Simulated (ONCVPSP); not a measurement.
**Scattering properties, ONCV potential for uranium (U)**

- Element: U
- Generator: ONCVPSP 4.0.1
- Type: optimised norm-conserving Vanderbilt (ONCV)
- Functional: PBEsol
- Relativity: fully relativistic
- Frozen core: [Xe] 4f14 5d10
- Valence charge: 14
- Reference configuration: 5f3 6s2 6p6 6d1 7s1.75 (charge +0.25)
- Partial waves: 6s+7s: rc 2.40 bohr, ncon 3, nbas 8, qcut 3.8 1/bohr, 2 projectors; 6p: rc 2.15 bohr, ncon 3, nbas 7, qcut 3.9 1/bohr, 1 projector; 6d: rc 4.00 bohr, ncon 3, nbas 8, qcut 3.8 1/bohr, 1 projector; 5f: rc 2.00 bohr, ncon 5, nbas 9, qcut 9.5 1/bohr, 3 projectors, debl 3.3 Ha
- Local potential: polynomial inside 1.80 bohr (lpopt 1, dvloc0 1 Ha)
- Core correction: Teter function fitted to the true core (icmod 2), fcfact 0.35

Open shells are filled in proportion to 2j + 1.

The phase is arctan(r·R′/R) of the radial function R(r), unwrapped; energies in Ha, scanned from -3 to 5 Ha. A pole is an energy at which the radial function vanishes at the test radius. The pseudo phase is shifted by a multiple of π to meet the all-electron one at the reference energy, and phase errors are pseudo minus all-electron; the curves can meet again beyond the range given. Levels narrower than the energy grid can be missing from the lists of poles.

**Question.** For each channel, where are the poles, and over which energies does the pseudopotential scatter like the atom?

**Answer.**

```tsv
channel	radius (bohr)	reference energy (Ha)	poles, all-electron	poles, pseudo	unbroken range about the reference energy with phases within 0.05 rad	phase error 1 Ha above the reference energy (rad)
s	2.43	-0.20	-1.61, 3.09	-1.61, 2.25, 4.13	below 2.0	-0.016
p3/2	2.18	-0.83	0.17	0.08, 2.78	below 0.5	-0.023
p1/2	2.18	-1.15	-0.52	-0.54, 2.93	below 0.3	-0.018
d5/2	4.07	-0.13	0.02, 1.45, 3.74	0.02, 1.39, 2.96	below 1.8	-0.008
d3/2	4.07	-0.15	-0.02, 1.39, 3.65	-0.02, 1.39, 3.05	below 0.4	+0.009
f7/2	2.03	-0.16	0.26	0.26	the whole range	+0.000
f5/2	2.03	-0.19	0.21	0.21	the whole range	+0.000
```

Note: no bound ghost flagged; GHOST(+) flagged for s at 71.4 eV.

Phases in the s channel:

| E (Ha) | all-electron | pseudo |
| --- | --- | --- |
| -2.98 | 1.276 | 1.276 |
| -2.76 | 1.235 | 1.235 |
| -2.54 | 1.165 | 1.165 |
| -2.32 | 1.011 | 1.010 |
| -2.10 | 0.391 | 0.390 |
| -1.88 | -1.163 | -1.163 |
| -1.66 | -1.536 | -1.536 |
| -1.44 | -1.663 | -1.663 |
| -1.22 | -1.739 | -1.739 |
| -1.00 | -1.802 | -1.802 |
| -0.78 | -1.867 | -1.867 |
| -0.56 | -1.946 | -1.946 |
| -0.34 | -2.055 | -2.055 |
| -0.12 | -2.228 | -2.228 |
| 0.10 | -2.534 | -2.535 |
| 0.32 | -3.071 | -3.077 |
| 0.54 | -3.678 | -3.692 |
| 0.76 | -4.066 | -4.082 |
| 0.98 | -4.277 | -4.293 |
| 1.20 | -4.400 | -4.418 |
| 1.42 | -4.480 | -4.502 |
| 1.64 | -4.537 | -4.564 |
| 1.86 | -4.579 | -4.615 |
| 2.08 | -4.612 | -4.665 |
| 2.30 | -4.639 | -4.729 |
| 2.52 | -4.663 | -4.879 |
| 2.74 | -4.683 | -6.928 |
| 2.96 | -4.702 | -7.646 |
| 3.18 | -4.720 | -7.739 |
| 3.40 | -4.737 | -7.781 |
| 3.62 | -4.754 | -7.809 |
| 3.84 | -4.772 | -7.830 |
| 4.06 | -4.791 | -7.849 |
| 4.28 | -4.812 | -7.865 |
| 4.50 | -4.837 | -7.881 |
| 4.72 | -4.868 | -7.898 |
| 4.94 | -4.907 | -7.915 |

The phases are scanned on a grid, which can step over a narrow ghost, so a range of agreement may be shorter than given.

Time and hardware: the ONCVPSP run behind this needed 9.2 s of wall time on one thread (processor not recorded).
